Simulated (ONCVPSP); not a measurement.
## LDA (Perdew-Wang 92) ONCV dataset for K, scalar-relativistic all-electron reference.

Input for ONCVPSP 4.0.1:

```
# ATOM AND REFERENCE CONFIGURATION
# atsym  z   nc   nv     iexc    psfile
  K 19.00    5    2  -001012      upf
#
#   n    l    f
    1    0    2.00
    2    0    2.00
    2    1    6.00
    3    0    2.00
    3    1    6.00
    4    0    0.75
    4    1    0.25
#
# PSEUDOPOTENTIAL AND OPTIMIZATION
# lmax
    2
#
#   l,   rc,      ep,       ncon, nbas, qcut
    0    3.45    0.00    4    9    1.70
    1    4.00    0.00    4    8    2.50
    2    3.45    0.22    4    8    3.20
#
# LOCAL POTENTIAL
# lloc, lpopt,  rc(5),   dvloc0
    2    5    3.45    0.00
#
# VANDERBILT-KLEINMAN-BYLANDER PROJECTORs
# l, nproj, debl
    0    2    3.00
    1    2    1.60
    2    0    1.20
#
# MODEL CORE CHARGE
# icmod, fcfact, rcfact
    0    0.00    0.00
#
# LOG DERIVATIVE ANALYSIS
# epsh1, epsh2, depsh
   -2.00    5.00    0.02
#
# OUTPUT GRID
# rlmax, drl
    6.00    0.01
#
# TEST CONFIGURATIONS
# ncnf
    3
# nvcnf
#   n    l    f
    2
    4    0    1.00
    4    1    0.00
#
    2
    4    0    0.50
    4    1    0.00
#
    2
    4    0    0.00
    4    1    1.00
#
```

Command:

```bash
oncvpsp.x < K.dat > K.out
```

Output (shortened: citation, most of the input echo, consistency checks and plot data are left out):

```
[... start of the log left out ...]
    Energy error per electron        Cutoff
         Ha          eV             Ha
         0.01000     0.27211        0.16
         0.00100     0.02721        0.36
         0.00010     0.00272        1.07
         0.00001     0.00027        1.66

Calculating optimized projector #   2

 for l=   1

    Fraction of norm inside rc  0.241471
    Optimizing pswf for qcut=   2.50 a_B^-1,  ecut=   3.12 Ha
    Residual kinetic energy error=  4.37D-03 Ha

    Energy error per electron        Cutoff
         Ha          eV             Ha
         0.01000     0.27211        2.73
         0.00100     0.02721        3.97
         0.00010     0.00272        5.90
         0.00001     0.00027       12.95

   Wellstate for l =  2  n =  4
     eigenvalue =   0.2200
     asymptotic potential =   0.7200
     half-point radius =  8.4277

Calculating optimized projector #   1

 for l=   2

    Fraction of norm inside rc  0.334140
    Optimizing pswf for qcut=   3.20 a_B^-1,  ecut=   5.13 Ha
    Residual kinetic energy error=  3.52D+01 Ha
 ERROR pspot:  first pseudo wave function has node,          program will stop
 ERROR pspot: try changing psp parameters for this l
```

The run stopped because the optimised pseudo-wave of the first projector has a node, so the radial equation cannot be inverted for a potential.

The run took about 4.2 s on one core of a shared server CPU.
